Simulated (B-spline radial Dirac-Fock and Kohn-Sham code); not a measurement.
# How the binding energies of Np⁸⁷⁺ add up

System: neptunium as Np⁸⁷⁺, configuration [He] 2s2 2p2; nuclear rms radius 5.7436 fm (A = 237).

Input file task.json (cfg lists n, l and occupation; rrms is the nuclear radius in fm):

```json
{"items": [{
  "Z": 93,
  "q": 87,
  "cfg": [[1, 0, 2], [2, 0, 2], [2, 1, 2]],
  "A": 237,
  "rrms": 5.7436,
  "do": ["binding"]
}]}
```

Launch: `python xray_run.py task.json out`

The computed values come from a radial atomic solver: Dirac-Fock energy differences between relaxed states, corrected for Breit and QED terms. No correlation. Energies are counted from the vacuum level.

All terms are in eV, carry their sign (relaxation lowers the binding energy) and add up to the binding energy; ⟨r⟩ is the mean radius of the orbital in the initial state.

| subshell | −ε (Koopmans) | relaxation | Breit | QED | binding energy | ⟨r⟩ (bohr) |
| --- | --- | --- | --- | --- | --- | --- |
| K | 130913.3 | -14.36 | -410.48 | -269.35 | 130219.1 | 0.013 |
| L1 | 32484.8 | -1.37 | -49.06 | -48.14 | 32386.2 | 0.054 |
| L2,3 | 29197.0 | -1.48 | -47.26 | -6.93 | 29141.3 | 0.053 |

For the deepest level, K (1s), the Breit terms make up -0.315 % of the binding energy, QED -0.207 % and orbital relaxation -0.011 %.

Going to the tabulated ground configuration of the next ion removes an electron from L2,3 (2p), computed at 29141.3 eV. NIST lists 31910 ± 250 eV as the ionisation energy of this species (theoretical), +2768.67 eV from the computed value. Where a p, d or f shell is open in either ion the computed value averages over both j values and all terms, while the table refers to the lowest levels; that difference holds spin-orbit splitting (largest in heavy or highly charged ions), term energies where several electrons share open shells, and correlation, and it can reach 10 % or more.
